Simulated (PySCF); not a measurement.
C2H5O2, charge +1, singlet, at a GFN2-xTB geometry. Base run: M062X/def2-SV(P) run with PySCF.

Geometry (Å):
```xyz
9

C     -0.0508     0.0331    -0.0011
O      0.1138     1.3048    -0.0578
O     -1.2388    -0.4106     0.0271
H     -1.9570     0.2564     0.0033
C      1.0490    -0.9338     0.0330
H      2.0308    -0.4682     0.0054
H      0.9627    -1.5582     0.9268
H      0.9500    -1.6336    -0.8017
H      1.0238     1.6541    -0.0798
```
Charge +1, spin multiplicity 1.
All else is at PySCF's defaults.

Variants of this job, named by their change:

```tsv
change	E (Eh)	HOMO (eV)	HOMO-LUMO gap (eV)	core-seconds (rough)
base	-229.10163	-18.62	12.40	5
functional = tpss	-229.23719	-15.47	7.20	6
functional = pbe; dispersion = d3bj	-228.95119	-15.36	6.98	4
functional = revpbe	-229.13929	-15.32	7.01	4
functional = b3lyp5	-229.08635	-16.67	9.20	4
functional = tpssh	-229.21102	-16.16	8.30	7
functional = bp86	-229.20821	-15.47	7.00	4
functional = r2scan	-229.07923	-15.82	7.65	6
functional = m06	-229.07806	-17.19	9.87	6
functional = pw91,pw91	-229.12702	-15.42	6.97	4
functional = mn15	-228.93489	-17.86	11.23	5
functional = wb97m_v	-229.11481	-19.48	14.58	200
functional = pw6b95	-229.46567	-17.22	9.94	5
```

Total energies compare only within one method and basis.
